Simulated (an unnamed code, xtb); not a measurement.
## C2H7ClSi2: 7 structures ranked

7 gas-phase structures of C2H7ClSi2, from a drawn sample of its isomers (lower ones may exist). Each was relaxed with GFN2-xTB; where two conformers were screened, the lower at r2SCAN-D4/def2-SVP//GFN2-xTB is listed:

A. `Cl[SiH]1C[SiH2]C1`, a singlet
B. `[SiH3]/C=C(\[SiH3])Cl`, a singlet
C. `[SiH3]/C=C/[SiH2]Cl`, a singlet
D. `[SiH3]/C=C(/[SiH3])Cl`, a singlet
E. `C=C[SiH2][SiH2]Cl`, a singlet
F. `Cl[Si@@H]1CC[SiH2]1`, a singlet
G. `[SiH3]/C=C\[SiH2]Cl`, a singlet

Q: Estimate their order in r2SCAN-D4/def2-SVP//GFN2-xTB energy at these geometries, lowest first.

A: Calculated order at r2SCAN-D4/def2-SVP//GFN2-xTB: A (0.0), F (16.9), C (27.4), E (28.4), G (29.6), D (58.9), B (60.7) kcal/mol. Less than 1 kcal/mol parts C and E, so the order within that pair means little.

Energies above the lowest of each column, in kcal/mol; the last columns are at r2SCAN-D4/def2-SVP geometries and were run for some of them only (a dash: not run or not comparable):

```json
{"structure": "A", "GFN2-xTB": "0.0", "HF/STO-3G": "0.0", "r2SCAN-D4/def2-SVP//GFN2-xTB": "0.0", "r2SCAN-D4/def2-SVP": "0.0", "CCSD(T)/def2-SVP + ΔMP2/def2-TZVPP": "0.0"}
{"structure": "F", "GFN2-xTB": "2.0", "HF/STO-3G": "13.2", "r2SCAN-D4/def2-SVP//GFN2-xTB": "16.9", "r2SCAN-D4/def2-SVP": "17.4", "CCSD(T)/def2-SVP + ΔMP2/def2-TZVPP": "19.0"}
{"structure": "C", "GFN2-xTB": "1.7", "HF/STO-3G": "38.1", "r2SCAN-D4/def2-SVP//GFN2-xTB": "27.4", "r2SCAN-D4/def2-SVP": "29.1", "CCSD(T)/def2-SVP + ΔMP2/def2-TZVPP": "26.0"}
{"structure": "E", "GFN2-xTB": "9.3", "HF/STO-3G": "37.4", "r2SCAN-D4/def2-SVP//GFN2-xTB": "28.4", "r2SCAN-D4/def2-SVP": "–", "CCSD(T)/def2-SVP + ΔMP2/def2-TZVPP": "–"}
{"structure": "G", "GFN2-xTB": "2.8", "HF/STO-3G": "41.0", "r2SCAN-D4/def2-SVP//GFN2-xTB": "29.6", "r2SCAN-D4/def2-SVP": "–", "CCSD(T)/def2-SVP + ΔMP2/def2-TZVPP": "–"}
{"structure": "D", "GFN2-xTB": "23.8", "HF/STO-3G": "71.9", "r2SCAN-D4/def2-SVP//GFN2-xTB": "58.9", "r2SCAN-D4/def2-SVP": "–", "CCSD(T)/def2-SVP + ΔMP2/def2-TZVPP": "–"}
{"structure": "B", "GFN2-xTB": "24.7", "HF/STO-3G": "73.2", "r2SCAN-D4/def2-SVP//GFN2-xTB": "60.7", "r2SCAN-D4/def2-SVP": "–", "CCSD(T)/def2-SVP + ΔMP2/def2-TZVPP": "–"}
```

Every level run on A puts it lowest or level with the lowest. Flexible structures stand in one conformer each, not always the lowest. Frequencies (GFN2-xTB) were run for A, C, F alone. The ΔMP2 step shifts differences by up to 4.5 kcal/mol, which makes them less sure. ΔMP2 is the change of the MP2 energy from the smaller to the larger basis.

Over these structures GFN2-xTB departs from r2SCAN-D4/def2-SVP//GFN2-xTB by 9.6 kcal/mol on average once a common shift is removed. The r2SCAN-D4/def2-SVP//GFN2-xTB energy: about 3.3 s on a shared host (unnamed code).

Hardware for the timed runs behind this: 2 threads of Intel Xeon at 2.7 GHz. The machines were shared, and the unnamed code was a development build.
